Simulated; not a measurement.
The numbers below are computed, except where a source is named.
Species: the dubnium ion Db+. Configuration: [Rn] 5f14 6d2 7s2. Level of theory: scalar-relativistic Kohn-Sham, r2SCAN, spin-polarised, spherical densities, finite nucleus; open shells are filled with parallel spins first (spin-orbit coupling, left out, can overturn this in heavy ions); meta-GGA in the generalised Kohn-Sham scheme; Fermi nuclear charge, rms radius 5.96 fm (estimated from 0.836 A^(1/3) + 0.57 fm) (a radial shooting solver on a logarithmic mesh with Libxc functionals).

Unscreened Slater integrals over Kohn-Sham orbitals (hartree). They are taken over the spin-up orbitals.

integral      value
F0(6d,6d)   0.40220
F2(6d,6d)   0.20961
F4(6d,6d)   0.13801
F0(6d,7s)   0.34556
G2(6d,7s)   0.13512
F0(6d,5f)   0.51090
F2(6d,5f)   0.14377
F4(6d,5f)  0.070924
G1(6d,5f)  0.061381
G3(6d,5f)  0.049561
G5(6d,5f)  0.038349
F0(6d,6p)   0.47770
F2(6d,6p)   0.22029
G1(6d,6p)   0.23848
G3(6d,6p)   0.14854
F0(7s,7s)   0.31460
F0(7s,5f)   0.40050
G3(7s,5f)  0.019339
F0(7s,6p)   0.38245
G1(7s,6p)  0.043783
F0(5f,5f)    1.0103
F2(5f,5f)   0.50571
F4(5f,5f)   0.33278
F6(5f,5f)   0.24549
F0(5f,6p)   0.74050
F2(5f,6p)   0.30648
G2(5f,6p)   0.17357
G4(5f,6p)   0.13199
F0(6p,6p)   0.63667
F2(6p,6p)   0.34771

Derived for the open shells (J is the average intra-shell exchange parameter used in DFT+U). 6d: Racah B = F2/49 - 5 F4/441 = 0.002713 hartree, C = 35 F4/441 = 0.01095 hartree, C/B = 4.04, F4/F2 = 0.658, J = (F2 + F4)/14 = 0.02483 hartree.

The calculation behind this took 0.3 s (wall time) on one thread (processor not recorded).
